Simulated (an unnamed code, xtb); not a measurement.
**Relative energy of two isomers of C6H12O**

Structure X: `CCC(=O)C(C)C`, a singlet. Structure Y: `CCCC(=O)CC`, a singlet. Both are isolated molecules in the gas phase, relaxed with r2SCAN-D4/def2-SVP, each in the lowest conformer that the search found.

X (Å):

```yaml
atoms:
  - { symbol: C, position_ang: [-1.4845, 2.7057, 0.2840] }
  - { symbol: C, position_ang: [-0.3002, 1.8701, 0.7357] }
  - { symbol: C, position_ang: [-0.6019, 0.3874, 0.8322] }
  - { symbol: C, position_ang: [0.4709, -0.4915, 1.4759] }
  - { symbol: C, position_ang: [0.5249, -1.8623, 0.8086] }
  - { symbol: C, position_ang: [0.1437, -0.6084, 2.9731] }
  - { symbol: O, position_ang: [-1.6525, -0.0806, 0.4429] }
  - { symbol: H, position_ang: [-1.8591, 2.3520, -0.6876] }
  - { symbol: H, position_ang: [-2.3179, 2.6217, 0.9979] }
  - { symbol: H, position_ang: [-1.2122, 3.7675, 0.1910] }
  - { symbol: H, position_ang: [0.1018, 2.2053, 1.7104] }
  - { symbol: H, position_ang: [0.5557, 1.9691, 0.0391] }
  - { symbol: H, position_ang: [1.4458, 0.0209, 1.3734] }
  - { symbol: H, position_ang: [-0.4656, -2.3392, 0.8552] }
  - { symbol: H, position_ang: [0.8057, -1.7824, -0.2533] }
  - { symbol: H, position_ang: [1.2568, -2.5144, 1.3101] }
  - { symbol: H, position_ang: [0.1028, 0.3756, 3.4671] }
  - { symbol: H, position_ang: [-0.8336, -1.0990, 3.1085] }
  - { symbol: H, position_ang: [0.9068, -1.2127, 3.4885] }
```

Y (Å):

```xyz
19

C    -1.8848   -1.1857   -0.4940
C    -2.0060   -0.2874    0.7328
C    -0.9686    0.8296    0.7586
C     0.4516    0.3484    1.0104
C     1.5631    1.3362    0.7039
C     2.9284    0.8834    1.1919
O     0.6858   -0.7604    1.4469
H    -2.0100   -0.6095   -1.4264
H    -2.6509   -1.9766   -0.4873
H    -0.9002   -1.6773   -0.5248
H    -3.0143    0.1586    0.7753
H    -1.8845   -0.8924    1.6467
H    -0.9895    1.4316   -0.1694
H    -1.1891    1.5508    1.5701
H     1.5576    1.4837   -0.3938
H     1.2777    2.3221    1.1162
H     3.1870   -0.0957    0.7633
H     2.9349    0.7660    2.2862
H     3.7100    1.6067    0.9159
```

Q: Estimate E(Y) − E(X) at the level CCSD(T)/def2-SVP + ΔMP2/def2-TZVPP.

A: Too close to call at this level: CCSD(T)/def2-SVP + ΔMP2/def2-TZVPP gives E(Y) − E(X) = +0.85 kcal/mol.

How the difference moves with the method:

```
                             level            geometry  E(Y) − E(X) (kcal/mol)  departure from the last row (kcal/mol)  job, with rough time for the two
                          GFN2-xTB            GFN2-xTB                     +0.55                                   −0.31                      optimisation
                         HF/STO-3G            GFN2-xTB                     −0.22                                   −1.08              single point, 0.34 s
      r2SCAN-D4/def2-SVP//GFN2-xTB            GFN2-xTB                     +0.23                                   −0.62               single point, 2.3 s
                r2SCAN-D4/def2-SVP  r2SCAN-D4/def2-SVP                     −0.03                                   −0.89                optimisation, 23 s
                       HF/def2-SVP  r2SCAN-D4/def2-SVP                     −0.55                                   −1.41           part of the CCSD(T) run
                      MP2/def2-SVP  r2SCAN-D4/def2-SVP                     +0.84                                   −0.01           part of the CCSD(T) run
                  CCSD(T)/def2-SVP  r2SCAN-D4/def2-SVP                     +0.60                                   −0.25                      single point
CCSD(T)/def2-SVP + ΔMP2/def2-TZVPP  r2SCAN-D4/def2-SVP                     +0.85                                                        single point, 41 s
```

As drawn, both hold the same kinds of bond in the same numbers. Structure X has 3 methyl groups, Y 2.

The largest departure from CCSD(T)/def2-SVP + ΔMP2/def2-TZVPP is that of HF/def2-SVP, 1.41 kcal/mol. The last row adds to CCSD(T) the change of the MP2 difference between the two basis sets, here +0.25 kcal/mol.

With thermal terms from frequencies at re-optimised GFN2-xTB minima (ideal gas, soft modes damped towards free rotors, one conformer each, 298.15 K, 1 atm): the zero-point term adds +0.19 kcal/mol; ΔH is +0.92 and ΔG +0.91 kcal/mol.

Tabulated enthalpies of formation at 298 K are −286.0 kJ/mol for X (CRC Handbook of Chemistry and Physics) and −277.6 kJ/mol for Y (CRC Handbook of Chemistry and Physics), a difference of +2.01 kcal/mol. Calculated less tabulated ΔH, with the same thermal term: GFN2-xTB −1.39, HF/STO-3G −2.16, r2SCAN-D4/def2-SVP//GFN2-xTB −1.70, r2SCAN-D4/def2-SVP −1.97, HF/def2-SVP −2.49, MP2/def2-SVP −1.10, CCSD(T)/def2-SVP −1.33, CCSD(T)/def2-SVP + ΔMP2/def2-TZVPP −1.08 kcal/mol. Handbook values carry no stated uncertainty.

The correlated steps freeze 7 core orbitals. Codes used: unnamed code, xtb 6.7.1; the last row on 4 threads of Intel(R) Xeon(R) 6975P-C (Granite Rapids) on a shared host.
